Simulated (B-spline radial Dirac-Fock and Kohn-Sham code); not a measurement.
EELS cross sections of the Nb M2 edge

System: the Nb atom, 1s2 2s2 2p6 3s2 3p6 3d10 4s2 4p6 4d4 5s1. Method: the first Born approximation with generalised oscillator strengths from a Dirac-Hartree-Slater potential (longitudinal and transverse terms; continuum final states only, so no white lines or fine structure). Computed with a radial B-spline solver. The edge is taken at 376.1 eV (tabulated value).

Input file task.json (cfg lists n, l and occupation; rrms is the nuclear radius in fm):

```json
{"items": [{
  "Z": 41,
  "q": 0,
  "cfg": [[1, 0, 2], [2, 0, 2], [2, 1, 6], [3, 0, 2], [3, 1, 6], [3, 2, 10], [4, 0, 2], [4, 1, 6], [4, 2, 4], [5, 0, 1]],
  "A": 93,
  "rrms": 4.324,
  "do": "eels",
  "beams": [[60, 5], [80, 20], [80, 50], [80, 100], [100, 5], [100, 10], [100, 50], [120, 5], [120, 10], [120, 50], [200, 50], [300, 5], [300, 20], [300, 50]],
  "edges": {"M2": 376.1}
}]}
```

Command: `python xray2_run.py task.json out`

Generalised oscillator strength df/dE of the whole subshell in 10⁻³ per eV, against momentum transfer:

| q (1/a₀) | 30 eV above | 40 eV above | 150 eV above | 200 eV above |
| --- | --- | --- | --- | --- |
| 0.0400 | 1.74 | 1.72 | 1.54 | 1.44 |
| 0.0695 | 1.74 | 1.72 | 1.54 | 1.44 |
| 0.121 | 1.74 | 1.72 | 1.54 | 1.44 |
| 0.210 | 1.74 | 1.72 | 1.55 | 1.44 |
| 0.365 | 1.74 | 1.73 | 1.56 | 1.45 |
| 0.634 | 1.74 | 1.75 | 1.60 | 1.48 |
| 1.10 | 1.73 | 1.81 | 1.72 | 1.56 |
| 1.91 | 1.67 | 1.86 | 2.00 | 1.80 |
| 3.33 | 1.37 | 1.62 | 2.28 | 2.18 |
| 5.78 | 0.681 | 0.778 | 1.38 | 1.54 |
| 10.0 | 0.0996 | 0.108 | 0.186 | 0.223 |
| 17.5 | 0.00326 | 0.00335 | 0.00486 | 0.00565 |
| 30.3 | 0.000158 | 0.000161 | 0.000207 | 0.000228 |

As q goes to zero the values tend to the optical oscillator strength. At 200 eV above the edge the largest value on this grid is at q = 3.33 per a₀; a free electron at rest would take up the loss of 576 eV at q = 6.51 per a₀, where the Bethe ridge forms once the loss is well above the edge energy.
